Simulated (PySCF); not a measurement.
Here is a job for PySCF.
```python
from pyscf import gto, scf, dft

mol = gto.M(
    atom='''
C    -2.638361    0.282581    0.401603
C    -1.356476   -0.531282    0.385605
C    -0.180714    0.125686    1.137775
C     0.463499    0.470072   -0.208151
Cl    2.167905   -0.003026   -0.390666
C    -0.553559   -0.420980   -0.927004
H    -3.369431   -0.149177   -0.278590
H    -2.444477    1.307834    0.095149
H    -3.065987    0.295734    1.401855
H    -1.568715   -1.555584    0.695121
H     0.409043   -0.581883    1.715300
H    -0.432757    0.977672    1.765649
H     0.408272    1.524398   -0.477319
H    -1.070208    0.043040   -1.764494
H    -0.126471   -1.367056   -1.250328
''',
    basis='def2-svpd',
    charge=0,
    spin=0,
    verbose=4,
    max_memory=1800,
)

mf = dft.RKS(mol)
mf.xc = 'b3lyp'
mf = mf.density_fit(auxbasis='def2-universal-jkfit')
mf.kernel()
```

Task: What number of basis functions does DF-B3LYP/def2-SVPD (PySCF) give?

Result: 199

Task: What is the computed HOMO energy (DF-B3LYP/def2-SVPD)?

Result: -7.83 eV

Task: What Mulliken (on the basis functions themselves) charges in atom order does DF-B3LYP/def2-SVPD give?

Result: C1 1.17, C2 -0.58, C3 0.80, C4 0.15, Cl5 -0.39, C6 0.80, H7 -0.06, H8 -0.14, H9 -0.06, H10 -0.69, H11 -0.11, H12 -0.35, H13 -0.08, H14 -0.35, H15 -0.11. The diffuse functions of def2-SVPD spoil the Mulliken partition, so these values don't show the real polarity of the C-H bonds.

Task: Estimate the nuclear repulsion energy that DF-B3LYP/def2-SVPD returns for this input.

Result: 294.6126 Eh

Task: What HOMO-LUMO gap does DF-B3LYP/def2-SVPD give?

Result: 8.06 eV

Task: Give the total energy at the level DF-B3LYP/def2-SVPD.

Result: -655.8770 Eh

Task: Roughly what does it cost on one core?

Result: roughly 22 core-seconds.
